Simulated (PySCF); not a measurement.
# Telling isomers of C5H2F3N apart by NMR

PySCF 2.14 calculation with structure optimised with GFN2-xTB, B3LYP/pcJ-1 coupling constants (spin–dipole term left out of most H,H and C,H couplings) and shielding tensors at PBE0/pcSseg-1 (GIAO); averaged over atoms made equivalent by symmetry, fast rotation or ring inversion, one conformer, relativity neglected, in vacuum.

δ = σ(ref) − σ, references computed at the same level: TMS for 1H, 13C. Multiplet labels drop J under 1 Hz and among equivalent protons, and merge close values. Unscaled 3J(H,H) run several per cent high. Splittings of carbon signals by F and P are missing where no couplings were computed. Where no couplings were computed, multiplicities follow the n + 1 count of equivalent neighbours, and m marks all less simple cases (inequivalent or close neighbours, rings, F or P nearby). Vicinal couplings that depend on rotamer populations or ring flexing (ring, CH–CH, X–H and H–F types) are those of the one conformer. One-bond C–F couplings are unscaled and too large by tens of Hz. Shifts are as computed. Against solution values, carbons near 30 ppm lie about +3 ppm off and those near 130 ppm about +5 ppm. Of 1211 compounds with measured shifts, 218 miss one by over three times the rms of a fit or turn the order of signals round; such compounds aren't used in these exercises. OH and NH positions are gas-phase values without hydrogen bonding to other molecules.

(1) Tabulate the signals of `[H]/N=C\C#CC(F)=C(F)F`, `N#CCC1(F)C(F)=C1F` and their relative energies.

(2) What is the quickest way to tell [H]/N=C\C#CC(F)=C(F)F from N#CCC1(F)C(F)=C1F?

Results:

(1) 
```json
{"SMILES": "[H]/N=C\\C#CC(F)=C(F)F", "carbon types": "4×C 1×CH", "δC": "175.6, 153.3, 123.9, 110.6, 83.8", "δH": "12.16 (br s, 1H), 8.13 (s, 1H)", "E rel. (kcal/mol)": "0.0"}
{"SMILES": "N#CCC1(F)C(F)=C1F", "carbon types": "4×C 1×CH2", "δC": "122.5, 118.9, 91.5, 22.7", "δH": "3.29 (m, 2H)", "E rel. (kcal/mol)": "1.3"}
```

Energies are electronic energies at PBE0/pcSseg-1 on these geometries, without zero-point or thermal terms, each for the one conformer computed, which needn't be the lowest.

(2) Count the carbon signals: 5 against 4. The first has a C=N carbon (CH) at 153.3 ppm, the second an sp3 CH2 α to a nitrile at 22.7 ppm. Their most deshielded carbons lie at 175.6 and 122.5 ppm. In the proton spectra the most deshielded non-exchanging signals are 8.13 (s, 1H) and 3.29 (m, 2H).

Wall times with 11 atoms in the input: PBE0/pcSseg-1 NMR shielding (2 runs), 17 to 19 s each; B3LYP/pcJ-1 indirect spin-spin coupling, 55 s. They ran on one thread of Arm Neoverse V1. Each time covers all that its run computed. The hosts were shared with other jobs.
